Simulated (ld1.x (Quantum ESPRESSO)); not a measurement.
Building the TM potential for Ga (Z = 31) (PBE, scalar-relativistic).

* Element: gallium (Ga)
* Generator: ld1.x (Quantum ESPRESSO) 7.5
* Type: norm-conserving Troullier–Martins (Kleinman–Bylander form)
* Functional: PBE
* Relativity: scalar-relativistic
* Frozen core: [Ar]
* Valence charge: 13
* Reference configuration: 3d10 4s2 4p1
* Partial waves: 4p (bound): rc 2.55 bohr; 3d (bound): rc 0.80 bohr; 4s (bound): rc 1.75 bohr
* Local potential: the s channel
* Core correction: Bessel-smoothed model core inside 0.70 bohr

All-electron outer shells of the reference configuration (PBE, scalar-relativistic, ld1.x):

```json
{"shell": "3s", "level (eV)": "-148.13", "outermost node (bohr)": "0.27", "outermost maximum (bohr)": "0.56"}
{"shell": "3p", "level (eV)": "-98.86", "outermost node (bohr)": "0.24", "outermost maximum (bohr)": "0.56"}
{"shell": "3d", "level (eV)": "-19.15", "outermost node (bohr)": "–", "outermost maximum (bohr)": "0.53"}
{"shell": "4s", "level (eV)": "-8.95", "outermost node (bohr)": "0.81", "outermost maximum (bohr)": "1.90"}
{"shell": "4p", "level (eV)": "-2.58", "outermost node (bohr)": "0.87", "outermost maximum (bohr)": "2.53"}
```

Question: Does this generation succeed?

Answer: No. ld1.x (Quantum ESPRESSO) 7.5 stopped with "run_pseudo: Errors in PS-KS equation": the pseudo-atom solver did not find the valence states with the expected number of nodes, which is the usual sign of a ghost state.

The run behind this lasted 0.42 s of wall time on one thread (processor not recorded).
